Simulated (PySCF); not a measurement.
Unrelated species, one level of theory. Theory: PySCF, TDDFT PBE0/def2-SVPD, vertical, gas phase, core orbitals frozen in the response. Geometries: GFN2-xTB; one conformer of each isolated species. Triplets are in the Tamm–Dancoff approximation. Ions are computed without counter-ions or solvent.

Task: Rank by computed S1–T1 gap, highest first.
A. `C[N+]#CCC(C)C`
B. `O1[C@@H](C)[C@@H](C1)C(F)(F)F`
C. `Cn1c(C#N)cc[n+]1C`
D. `[SiH3]OC1=CCC=CO1`
E. `C[C@@H](S)C(F)(F)F`
F. `C=C=CCC(Cl)(Cl)Cl`

Result: C (1.70 eV), F (1.30 eV), D (1.17 eV), A (0.71 eV), E (0.55 eV), B (0.30 eV).

| SMILES | S1−T1 (eV) | S1 (eV) | T1 (eV) | S1 mainly | T1 mainly | f(S1) |
| --- | --- | --- | --- | --- | --- | --- |
| Cn1c(C#N)cc[n+]1C | 1.70 | 5.68 | 3.97 | H→L (88%) | H→L (86%) | 0.267 |
| C=C=CCC(Cl)(Cl)Cl | 1.30 | 5.84 | 4.54 | H→L+1 (35%) | H→L (20%) | 0.001 |
| [SiH3]OC1=CCC=CO1 | 1.17 | 5.00 | 3.83 | H→L (99%) | H→L (85%) | 0.007 |
| C[N+]#CCC(C)C | 0.71 | 6.72 | 6.01 | H-2→L+1 (32%) | H-2→L (34%) | 0.000 |
| C[C@@H](S)C(F)(F)F | 0.55 | 5.74 | 5.19 | H→L (92%) | H→L (85%) | 0.001 |
| C[C@@H]1OC[C@H]1C(F)(F)F | 0.30 | 7.16 | 6.86 | H→L (66%) | H→L+1 (31%) | 0.006 |

H and L stand for HOMO and LUMO. For `C=C=CCC(Cl)(Cl)Cl`, `C[N+]#CCC(C)C` and `C[C@@H]1OC[C@H]1C(F)(F)F` the leading configurations of S1 and T1 differ. Singlets come from full response and triplets from the Tamm–Dancoff approximation.

Without π bonds the low states may be Rydberg-like; a valence basis with one diffuse set may place them up to an eV too high.

Cost: 6 timed runs behind this (TDDFT PBE0/def2-SVPD; inputs of 12 to 19 atoms) took 24 to 77 s of wall time each (median 49 s), on one thread of various Arm Neoverse processors. The hosts were shared, so the times are rough.
